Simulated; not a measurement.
Values are calculated unless marked as measured or tabulated.
Rg I, 111 electrons, occupied as [Rn] 5f14 6d10 7s1 (a chosen configuration; the ground configuration is not known).

Code: a radial shooting solver on a logarithmic mesh with Libxc functionals. Model: non-relativistic Kohn-Sham, revPBE, spin-polarised, spherical densities, point nucleus; open shells are filled with parallel spins first (spin-orbit coupling, left out, can overturn this in heavy ions); relativity is left out, which matters for an element this heavy.

Energy parts (eV):
| part | energy |
|---|---|
| total | -1090685.24 |
| kinetic | 1090504.64 |
| electron-nucleus | -2586003.08 |
| Hartree | 420938.04 |
| exchange-correlation | -16124.84 |

Orbitals (lengths in bohr, moments of r in powers of bohr):
orbital  occ.  eigenvalue (eV)      <r^2>       <r^4>
1s up       1        -148349.8  0.0002472   1.536e-07
1s down     1        -148349.8  0.0002472   1.536e-07
2s down     1        -26730.55   0.003744  0.00002333
2s up       1        -26730.55   0.003744  0.00002333
2p up       3        -26020.95   0.002735  0.00001431
2p down     3        -26020.95   0.002735  0.00001431
3s up       1        -7173.864    0.02193   0.0007081
3s down     1        -7173.862    0.02193   0.0007081
3p up       3        -6812.179    0.01983   0.0006028
3p down     3        -6812.177    0.01983   0.0006028
3d up       5        -6136.275    0.01475   0.0003701
3d down     5        -6136.274    0.01475   0.0003701
4s up       1        -2006.720    0.09239     0.01196
4s down     1        -2006.717    0.09239     0.01196
4p up       3        -1828.808    0.09104     0.01184
4p down     3        -1828.805    0.09104     0.01184
4d up       5        -1494.384    0.08648     0.01120
4d down     5        -1494.382    0.08648     0.01120
4f up       7        -1023.099    0.07375    0.009048
4f down     7        -1023.097    0.07375    0.009048
5s up       1        -480.5941     0.3521      0.1711
5s down     1        -480.5896     0.3521      0.1711
5p up       3        -403.0603     0.3707      0.1925
5p down     3        -403.0551     0.3707      0.1925
5d up       5        -262.2774     0.4178      0.2543
5d down     5        -262.2707     0.4178      0.2543
5f up       7         -82.8590     0.5653      0.5278
5f down     7         -82.8508     0.5654      0.5278
6s down     1         -71.4043      1.583       3.557
6s up       1         -71.3999      1.584       3.567
6p up       3         -46.4004      1.901       5.323
6p down     3         -46.3922      1.895       5.279
6d up       5          -8.6036      3.748       26.11
6d down     5          -8.4261      3.650       24.49
7s up       1          -3.9190      15.53       410.1
7s down     0          -3.2637      15.74       419.3
7p up       0          -1.0330      37.87        2735

The highest occupied level is 7s up at -3.919 eV. Summed over all electrons, <r^2> = 85.06 bohr^2, which gives a Langevin (diamagnetic) susceptibility term of -67.4 x 10^-6 cm^3/mol. The spin density at the nucleus is 15.70 e/bohr^3 (1s 0.03, 2s 0.01, 3s 0.01, 4s 0.00, 5s -0.01, 6s -0.01, 7s 15.67). The density falls to 0.001 e/bohr^3 at r = 4.55 bohr. Spin moment in Bohr magnetons: 1. Virial ratio -V/T = 2.00017.

Timing: the run behind this needed 0.33 s of wall time on one thread (processor not recorded).
